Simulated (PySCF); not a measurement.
Job file and geometry (Å, from GFN2-xTB) of an NMR shielding run on SMILES C(C=C)[C@H](F)C(=C)BN, C$_{6}$H$_{11}$BFN, GIAO PBE0/pcSseg-1 NMR shielding, non-relativistic, gas phase in PySCF 2.14.0, density-fitted response routines; density fitting, a coarse starting grid and PySCF grid level 2 are the driver's defaults:

```
$ OMP_NUM_THREADS=1 python probes_run.py task.json out

{"job": {"kind": "nmr", "xc": "PBE0", "basis": "pcSseg-1"}, "charge": 0, "multiplicity": 1}
C     -2.922334     1.313899     0.537659
C     -2.339434     0.132004     0.479402
C     -1.083366    -0.150469    -0.282185
C      0.054604    -0.584355     0.652911
F      0.287630     0.436711     1.569901
C      1.306028    -0.891131    -0.134910
C      1.657204    -2.167466    -0.272996
B      2.137453     0.267259    -0.805147
N      1.936221     1.585534    -0.457271
H     -3.819672     1.482135     1.108086
H     -2.525185     2.166793     0.011645
H     -2.750583    -0.709707     1.021844
H     -1.247782    -0.967454    -0.989241
H     -0.765999     0.733347    -0.837506
H     -0.260673    -1.443845     1.260084
H      2.516669    -2.447623    -0.857240
H      1.111868    -2.980139     0.185776
H      2.941869     0.007828    -1.618103
H      2.461998     2.351950    -0.841803
H      1.298335     1.875406     0.266057
```

Question: What does the program print?

Answer: 
```
coarse grid: 16576 points
cycle   1  E = -414.0343252812  dE =  1.013e+00  |g| = 6.319e-01  |ddm| = 3.888e+00
cycle   2  E = -414.0069520177  dE =  2.737e-02  |g| = 7.849e-01  |ddm| = 1.052e+00
cycle   3  E = -414.1190254252  dE = -1.121e-01  |g| = 1.028e-01  |ddm| = 6.013e-01
cycle   4  E = -414.1210719292  dE = -2.047e-03  |g| = 3.281e-02  |ddm| = 1.085e-01
cycle   5  E = -414.1213042870  dE = -2.324e-04  |g| = 1.020e-02  |ddm| = 3.258e-02
cycle   6  E = -414.1213267337  dE = -2.245e-05  |g| = 3.683e-03  |ddm| = 9.613e-03
cycle   7  E = -414.1213298624  dE = -3.129e-06  |g| = 7.269e-04  |ddm| = 3.309e-03
final grid: 160144 points
cycle   8  E = -414.1789198805  dE = -6.143e-05  |g| = 9.676e-03  |ddm| = 4.050e-02
cycle   9  E = -414.1789125749  dE =  7.306e-06  |g| = 1.164e-02  |ddm| = 1.691e-02
cycle  10  E = -414.1789422744  dE = -2.970e-05  |g| = 1.804e-03  |ddm| = 8.951e-03
cycle  11  E = -414.1789429357  dE = -6.613e-07  |g| = 3.021e-04  |ddm| = 1.451e-03
cycle  12  E = -414.1789429518  dE = -1.616e-08  |g| = 1.713e-04  |ddm| = 3.477e-04
cycle  13  E = -414.1789429589  dE = -7.030e-09  |g| = 3.040e-05  |ddm| = 1.599e-04
cycle  14  E = -414.1789429591  dE = -2.061e-10  |g| = 7.456e-06  |ddm| = 3.298e-05
converged SCF energy = -414.1789429591

GIAO shielding tensors (ppm)
atom      isotropic    diamagn.    paramagn.     s11        s22        s33       span
  0 C       62.232     253.397    -191.164    -51.845     81.511    157.031    208.877
  1 C       42.571     256.225    -213.654    -76.965     49.371    155.307    232.272
  2 C      137.872     251.266    -113.395    119.539    137.672    156.404     36.865
  3 C       82.613     245.039    -162.426     55.417     71.048    121.375     65.958
  4 F      375.426     478.346    -102.919    363.418    369.728    393.132     29.715
  5 C       25.771     261.245    -235.474    -88.752      3.091    162.973    251.725
  6 C       46.367     252.762    -206.395    -66.747     54.704    151.145    217.892
  7 B       65.133     194.138    -129.005     30.156     53.696    111.547     81.392
  8 N      150.069     318.307    -168.238     51.288    178.938    219.982    168.695
  9 H       26.286      27.729      -1.443     23.358     25.290     30.210      6.852
 10 H       26.199      32.188      -5.989     22.767     25.514     30.316      7.549
 11 H       25.478      30.799      -5.321     23.077     25.221     28.135      5.058
 12 H       29.533      32.933      -3.400     25.614     29.496     33.489      7.874
 13 H       28.895      35.147      -6.252     25.445     29.953     31.286      5.841
 14 H       26.647      34.017      -7.369     24.540     24.988     30.414      5.874
 15 H       25.829      29.927      -4.099     22.845     25.040     29.601      6.756
 16 H       25.623      31.758      -6.135     21.709     25.151     30.010      8.301
 17 H       26.858      30.265      -3.406     25.515     27.050     28.011      2.496
 18 H       27.320      28.956      -1.637     22.855     24.585     34.519     11.664
 19 H       26.536      34.148      -7.611     19.957     27.594     32.058     12.101
```

Size and cost of the density-fitted run: 208 basis functions, 53 s wall time on 1 thread of an Arm Neoverse V1, shared host; peak memory 0.94 GiB.
